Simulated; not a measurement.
## What each rung costs, and what it gives

Saddle point of C2H7BF2, singlet (C₂H₅BF₂ ([CH3][CH2][B]([F])[F]) + H₂ → BHF₂ ([F][BH][F]) + C₂H₆ (CC); bonds formed: B1–H7, C2–H6; bonds broken: B1–C2, H6–H7), PBE0-D4/def2-TZVP structure:

```tsv
atom	x (Å)	y (Å)	z (Å)
B1	-0.8049	1.1233	0.1229
C2	0.3141	-0.0421	-0.5732
C3	0.5163	-1.3463	0.1753
F4	-1.0172	2.1327	-0.7554
F5	-1.8727	0.4615	0.6288
H6	0.3693	0.9023	0.5379
H7	-0.1021	1.6244	1.1615
H8	-0.3533	-0.1661	-1.4333
H9	1.2445	0.3708	-0.9752
H10	1.1806	-1.2231	1.0360
H11	0.9618	-2.1068	-0.4695
H12	-0.4362	-1.7309	0.5439
```

Barriers are electronic and count from the start structure reached by relaxing down the imaginary mode.

Computed with an electronic-structure code (basis: as named in each row); correlated methods freeze the cores. B3LYP uses VWN-RPA correlation. Extrapolation: Hartree–Fock as exp(−7.88 √X), correlation as X^−2.97.

Times are rough, for one single point on 8 threads of a shared host (Arm Neoverse V1).

The estimate by CCSD(T) at an estimated basis limit (MP2 extrapolated from triple and quadruple zeta, plus CCSD(T) − MP2 in triple zeta) is 199.8 kJ/mol.

```csv
method,basis,time (s),barrier (kJ/mol),method less estimate
HF,STO-3G,under 1,431.0,231.1
PBE-D4,STO-3G,under 1,335.2,135.3
SPW92,def2-SVP,under 1,109.6,-90.2
B3LYP-D4,6-31G,under 1,213.1,13.3
PBE-D4,def2-SVP,under 1,149.3,-50.6
PBE0-D4,def2-SVP,under 1,161.1,-38.7
SPW92,def2-TZVPP,under 1,120.6,-79.3
PBE-D4,def2-TZVPP,1,160.8,-39.1
BLYP-D4,def2-TZVPP,1,188.8,-11.0
BHLYP-D4,def2-TZVPP,1,210.5,10.7
PBE0-D4,def2-TZVPP,1,172.7,-27.2
B3LYP-D4,def2-TZVPP,1,194.7,-5.2
CAM-B3LYP-D4,def2-TZVPP,2,195.2,-4.6
wB97M-V,def2-SVP,2,177.6,-22.2
r2SCAN-D4,def2-TZVPP,2,172.6,-27.2
r2SCAN0-D4,def2-TZVPP,2,181.4,-18.4
B2PLYP,def2-TZVPP,3,199.1,-0.8
PBE-QIDH,def2-TZVPP,3,186.6,-13.3
RPA on PBE,def2-TZVPP,3,201.3,1.4
CCSD(T),def2-SVP,3,199.0,-0.9
wB97X-V,def2-TZVPP,4,194.2,-5.7
wB97M-V,def2-TZVPP,4,194.0,-5.8
B97M-V,def2-TZVPP,4,181.7,-18.1
MP2,def2-QZVPP,13,196.6,-3.2
CCSD(T),def2-TZVPP,100,200.3,0.4
```

All methods are single points on the PBE0-D4 structures.

The T1 diagnostic stays at or below 0.012.

Labels in which every atom is bracketed show which atoms are joined, not bond orders.
